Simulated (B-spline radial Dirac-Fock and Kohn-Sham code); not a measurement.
Binding energies of Am⁴⁰⁺ at several levels of theory

System: americium as Am⁴⁰⁺, [Kr] 4d10 4f9.

The density-functional columns are spherical, spin-unpolarised Dirac-Kohn-Sham results without Breit or QED terms: −ε is minus the orbital energy of the initial state and ΔSCF the difference of two total energies. The reference in the last column comes from Dirac-Fock (average of configuration) total-energy differences with a finite nucleus, the Breit interaction including its frequency dependence, and self-energy and vacuum-polarisation corrections. All numbers are from a radial finite-basis atomic code, in eV; a selection of levels is shown. The Kohn-Sham columns are given as differences from the reference. For the 1s level of heavy atoms much of the gap between ΔSCF and the reference is the Breit and QED part, -824.4 eV here; for other levels the error of the functional can be larger.

```
level  LDA −ε − DF  LDA ΔSCF − DF  Dirac-Fock
   1s        -11.5         +825.0    126543.5
   2s       -206.3          -26.0     25369.0
2p1/2       -126.8         +103.9     24509.7
2p3/2       -175.9           +4.5     20065.8
   3s       -135.6          -67.0      7661.3
3p1/2       -109.4          -36.1      7274.0
3p3/2       -111.0          -46.5      6224.3
3d3/2        -86.4          -11.7      5623.9
3d5/2        -89.8          -17.9      5417.0
   4s        -75.6          -38.7      3041.2
4p1/2        -63.6          -26.4      2863.8
4p3/2        -63.2          -29.0      2561.9
4d3/2        -45.7          -10.8      2280.9
4d5/2        -46.1          -12.0      2223.9
   4f        -35.0           +1.4      1866.0
```

Values without a named source are computed, but for edge energies of neutral atoms, which are taken from tables.
